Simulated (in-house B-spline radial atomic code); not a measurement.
## Ionising No V (No4+) with different functionals

Computed with a radial B-spline atomic code at the basis-set limit: four-component Dirac-Coulomb Hamiltonian, Fermi nucleus of rms radius 5.89892 fm, spin-restricted, spherical fractional occupations for the functionals. The ionisation energy is the difference of two self-consistent energies, [Rn] 5f12 → [Rn] 5f11, without Breit or QED terms; ε is the level of the shell that loses the electron (mean over j). The electron is taken from both j subshells in proportion to 2j + 1, so the result is a j average, not the step between ground levels.

Hybrids are left out here: with spherical fractional occupations of an open shell their exact exchange keeps a self-interaction that integer-occupation calculations don't have.

| method | rung | ΔSCF (eV) | -ε(5f) (eV) |
| --- | --- | --- | --- |
| LDA VWN5 | LDA | 62.91 | 53.78 |
| relativistic LDA | LDA | 63.13 | 53.98 |
| LDA PW92 | LDA | 62.90 | 53.77 |
| LDA exchange-only | LDA | 61.02 | 51.92 |
| PBE | GGA | 62.64 | 53.50 |
| PBEsol | GGA | 62.67 | 53.53 |
| BLYP | GGA | 62.37 | 53.25 |
| RPBE | GGA | 62.58 | 53.44 |
| PW91 | GGA | 62.72 | 53.58 |
| BP86 | GGA | 62.72 | 53.58 |
| AM05 | GGA | 62.70 | 53.55 |
| OLYP | GGA | 63.12 | 53.93 |

(1) How do they compare with the NIST value?

## Answers

(1) NIST lists 60 eV ± 1.9 (tabulated theory, ground level to ground level). Errors run from +1.02 to +3.13 eV; all lie within about twice that uncertainty, so the table can't rank the methods.

Timing: 12 timed runs behind this took 2.6 to 2.9 s of wall time each (median 2.7 s), on one thread (processor not recorded).
